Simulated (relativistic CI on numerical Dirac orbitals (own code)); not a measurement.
**Forbidden transitions in At53+**

These numbers are calculated, not measured: Dirac-Coulomb-Breit CI, separate exchange-only KLI orbitals for each configuration, QED by a radiative potential, unscaled Slater integrals (own radial code, finite nucleus).

Configurations in the expansion (outside the closed core [Ar] 3d10): 4s2.4p2, 4s.4p3, 4s2.4p.4d, 4p4, 4s2.4d2, 4s2.4p.4f, 4s.4p2.4d, 4s2.4f2, 4s.4p2.4f, 4p2.4d2, 4s2.4d.4f, 4p3.4d, 4s.4p.4d2, 4p2.4f2, 4p3.4f, 4s.4p.4d.4f. Levels of other configurations are missing.

```tsv
λ vac (Å)	Lower	Upper	Type	A (s⁻¹)	log gf
56.933	4s2.4p2 3P_1 [2]	4s2.4p2 1S_0 [9]	M1	8.65e+07	-4.38
58.363	4s2.4p2 1D_2 [3]	4s2.4p2 1S_0 [9]	E2	9.26e+06	-5.33
60.102	4s2.4p2 3P_1 [2]	4s2.4p2 3P_2 [7]	M1	3.83e+07	-3.98
61.314	4s2.4p2 3P_0 [1]	4s2.4p2 1D_2 [3]	E2	2.84e+06	-5.10
61.699	4s2.4p2 1D_2 [3]	4s2.4p2 3P_2 [7]	E2	5.13e+06	-4.83
61.699	4s2.4p2 1D_2 [3]	4s2.4p2 3P_2 [7]	M1	3.74e+07	-3.97
62.976	4s2.4p2 3P_0 [1]	4s2.4p2 3P_1 [2]	M1	4.73e+07	-4.07
64.487	4s2.4p.4d 3P°_2 [10]	4s2.4p.4d 3F°_4 [26]	E2	1.75e+06	-5.01
64.848	4s2.4p.4d 3F°_3 [11]	4s2.4p.4d 3F°_4 [26]	M1	3.66e+07	-3.68
```

Terms are leading LS components. Brackets give the number of a level in order of energy, since labels repeat. The list gives strong lines, with weight on those to low levels, among the lowest 200 of 878 levels, so that lines to higher ones, which can be the strongest, are missing. Levels whose partners in the same complex of configurations lie outside the list can be far off, and so can their lines. Rates are taken at the computed energies, electric ones in the length gauge.

At this charge energies of transitions that change n are usually good to better than 1 %, and those within a shell (Δn = 0) to a few per cent.

LS names give the leading component of a level, which can be under half, so a name can repeat, a term be missing and a line seem to break the LS rules.

Timing: the calculation behind this needed 1.4 s of wall time on one thread (processor not recorded).
